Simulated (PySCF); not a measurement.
# Pd(AsH3)(CO)3: computed shieldings and shifts

Pd(AsH3)(CO)3, C3H3AsO3Pd, point group C1.

Bonds: Pd1-As2 2.554 Å, Pd1-C6 1.971 Å, Pd1-C8 1.974 Å, Pd1-C10 1.974 Å, C6-O7 1.139 Å, C8-O9 1.138 Å, C10-O11 1.138 Å. As2 carries H3, H4, H5.

GIAO calculations in PySCF 2.14.0 with density-fitted response routines on the PBE0-D3(BJ)/def2-SVP structure: isolated species, scalar relativity only through the core potential, equivalent atoms averaged; basis pcSseg-1 (def2-TZVP on Pd).

Q: Give the isotropic shieldings (ppm) with B3LYP, PBE0.

A: 
```json
{"atoms": "As2", "environment": "arsenic bonded to Pd, 3 H", "B3LYP": "1743", "PBE0": "1792"}
{"atoms": "O7/O9/O11", "environment": "oxygen bonded to C", "B3LYP": "-86.4", "PBE0": "-85.4"}
{"atoms": "C6/C8/C10", "environment": "carbon bonded to O, Pd", "B3LYP": "-22.1", "PBE0": "-18.1"}
{"atoms": "H3/H4/H5", "environment": "hydrogen on an arsenic bonded to Pd", "B3LYP": "28.14", "PBE0": "27.95"}
{"atoms": "HOMO–LUMO gap (eV)", "environment": "–", "B3LYP": "5.18", "PBE0": "5.63"}
```

Q: And the chemical shifts, against references computed in the same way?

A: 
```json
{"atoms": "As2", "nucleus, reference": "⁷⁵As, AsH3", "B3LYP": "121", "PBE0": "118"}
{"atoms": "O7/O9/O11", "nucleus, reference": "¹⁷O, H2O", "B3LYP": "420.5", "PBE0": "419.9"}
{"atoms": "C6/C8/C10", "nucleus, reference": "¹³C, TMS", "B3LYP": "201.4", "PBE0": "202.5"}
{"atoms": "H3/H4/H5", "nucleus, reference": "¹H, TMS", "B3LYP": "3.25", "PBE0": "3.31"}
```

Q: Which part of the shielding of As2 depends on the functional?

A: Diamagnetic: B3LYP 2875, PBE0 2875 ppm; paramagnetic: B3LYP -1132, PBE0 -1083 ppm. The diamagnetic part, set mainly by inner electrons, hardly moves; the paramagnetic part goes with low-lying magnetically allowed excitations and carries the spread.

Pd is described by an effective core potential, so it has no shielding of its own here; spin–orbit effects on the atoms bonded to it, which can be large, are absent, and the values of these neighbours are rough. Relativistic effects, spin–orbit coupling among them, are left out; they matter for As and for the light atoms bonded to it. Unscaled 17O shifts of doubly bonded oxygen tend to come out too high, by tens of ppm or more. Experimental scales use liquid or dissolved standards, which lie at an offset from isolated H2O (liquid H2O: subtract about 36 ppm).

Wall times with 11 atoms in the input: B3LYP/pcSseg-1 Pd:def2-TZVP NMR shielding, 31 s; PBE0/pcSseg-1 Pd:def2-TZVP NMR shielding, 45 s. They ran on one thread of Intel Xeon Platinum 8488C. The times give a sense of scale, and aren't a controlled comparison. The hosts were shared with other jobs, which can slow a run.
